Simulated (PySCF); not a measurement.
# Exercise with solution: entropy of an ideal gas

B(Cl)2(Me)(OH2) (CH5BCl2O), SMILES CB(Cl)Cl.O (of its parts, which are bonded in the computed structure), neutral, multiplicity 1.

Coordinates come from a B3LYP-D3(BJ)/def2-SVP optimisation. The structure was generated by enumeration; whether it is a known compound was not checked.

B3LYP-D3(BJ)/def2-SVP (PySCF 2.14.0) gives the harmonic wavenumbers 190, 206, 208, 235, 294, 296, 319, 433, 531, 606, 726, 830, 900, 1020, 1077, 1344, 1440, 1442, 1585, 3030, 3114, 3116, 3660, 3743 cm⁻¹ and the rotational temperatures 0.1580, 0.1030, 0.0926 K. The molar mass is 114.76 g/mol, the symmetry number 1, the spin multiplicity 1.

Q: Work out the entropy at 298.15 K and 1 atm in the rigid-rotor, harmonic-oscillator model.

A: 
Translation (Sackur–Tetrode at 1 atm): S = R[1.5 ln M + 2.5 ln T − 1.16487] = 167.9 J/(mol K).
Rotation: q = (√π/σ) T^1.5/√(θA θB θC) = 235000, S = R[ln q + 3/2] = 115.3 J/(mol K).
Vibration: with u = 1.4388 ν/T, each mode gives R[u/(e^u − 1) − ln(1 − e^−u)]:
```json
[
 {"ν (cm⁻¹)": "190", "modes": "1", "u": "0.92", "S (J/(mol K))": "9.32"},
 {"ν (cm⁻¹)": "206", "modes": "1", "u": "0.99", "S (J/(mol K))": "8.70"},
 {"ν (cm⁻¹)": "208", "modes": "1", "u": "1.00", "S (J/(mol K))": "8.62"},
 {"ν (cm⁻¹)": "235", "modes": "1", "u": "1.13", "S (J/(mol K))": "7.70"},
 {"ν (cm⁻¹)": "294", "modes": "1", "u": "1.42", "S (J/(mol K))": "6.07"},
 {"ν (cm⁻¹)": "296", "modes": "1", "u": "1.43", "S (J/(mol K))": "6.02"},
 {"ν (cm⁻¹)": "319", "modes": "1", "u": "1.54", "S (J/(mol K))": "5.50"},
 {"ν (cm⁻¹)": "433", "modes": "1", "u": "2.09", "S (J/(mol K))": "3.55"},
 {"ν (cm⁻¹)": "531", "modes": "1", "u": "2.56", "S (J/(mol K))": "2.45"},
 {"ν (cm⁻¹)": "606", "modes": "1", "u": "2.92", "S (J/(mol K))": "1.84"},
 {"ν (cm⁻¹)": "726", "modes": "1", "u": "3.50", "S (J/(mol K))": "1.16"},
 {"ν (cm⁻¹)": "830", "modes": "1", "u": "4.01", "S (J/(mol K))": "0.77"},
 {"ν (cm⁻¹)": "900", "modes": "1", "u": "4.34", "S (J/(mol K))": "0.58"},
 {"ν (cm⁻¹)": "1020", "modes": "1", "u": "4.92", "S (J/(mol K))": "0.36"},
 {"ν (cm⁻¹)": "1077", "modes": "1", "u": "5.20", "S (J/(mol K))": "0.29"},
 {"ν (cm⁻¹)": "1344", "modes": "1", "u": "6.49", "S (J/(mol K))": "0.10"},
 {"ν (cm⁻¹)": "1440", "modes": "1", "u": "6.95", "S (J/(mol K))": "0.06"},
 {"ν (cm⁻¹)": "1442", "modes": "1", "u": "6.96", "S (J/(mol K))": "0.06"},
 {"ν (cm⁻¹)": "1585", "modes": "1", "u": "7.65", "S (J/(mol K))": "0.03"}
]
```
The stiffer modes add less than 0.005 each. Sum 63.2 J/(mol K).
Spin: R ln 1 = 0.0 J/(mol K).
Total 346.4 J/(mol K); the program's own thermochemistry gives 346.4. Translation makes up 48 % and vibration 18 %. Anharmonicity, hindered rotation and orbital degeneracy are left out.
